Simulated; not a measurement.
CH₃ClOSiZn. The species carries charge 0 and has multiplicity 1. The bonds changed during the relaxation, so this is another structure than the one it started from. Geometry: relaxed with PBE0-D4/def2-TZVP.

```xyz
8

Si   -0.890   -0.448   -0.025
C     0.938   -0.202   -0.556
Cl    2.064   -0.965    0.652
O     1.365    0.308   -1.528
Zn    0.447    2.889    1.197
H    -1.000   -0.205    1.429
H    -1.724    0.484   -0.817
H    -1.200   -1.861   -0.353
```

What is the dipole moment at ωB97M-V/def2-TZVPP? (Estimate.)

The program gave: 2.40 D, with components (-2.25, 0.05, 0.83) D in this frame, pointing from negative to positive charge.

And with PBE, r2SCAN, B3LYP? (An estimate is asked.)

The calculation gave: PBE 2.18 D, r2SCAN 2.32 D, B3LYP 2.37 D.

Give the Mulliken charges with ωB97M-V, r2SCAN, PBE in def2-TZVPP. (Best estimate.)

The calculation gave: 
```
atom  ωB97M-V  r2SCAN    PBE
 Si1     0.15    0.27   0.19
  C2     0.09    0.16   0.11
 Cl3    -0.12   -0.15  -0.13
  O4    -0.17   -0.20  -0.13
 Zn5     0.02    0.02   0.02
  H6     0.02   -0.02  -0.01
  H7     0.01   -0.04  -0.03
  H8     0.01   -0.04  -0.02
```

B3LYP here is the variant with VWN-RPA as its local correlation; programs differ in this.

Wall times of runs on this molecule (8 atoms): PBE0-D4/def2-TZVPP single point, 2.3 s; B97M-V/def2-TZVPP single point, 4.1 s; wB97M-V/def2-TZVPP single point, 6.5 s; PBE0-D4/def2-TZVP vibrational analysis, 75 s; PBE0-D4/def2-TZVP relaxation, 2.1 min. They ran on 4 threads of Intel Xeon 6975P-C. The hosts were shared, and the program was a development build.
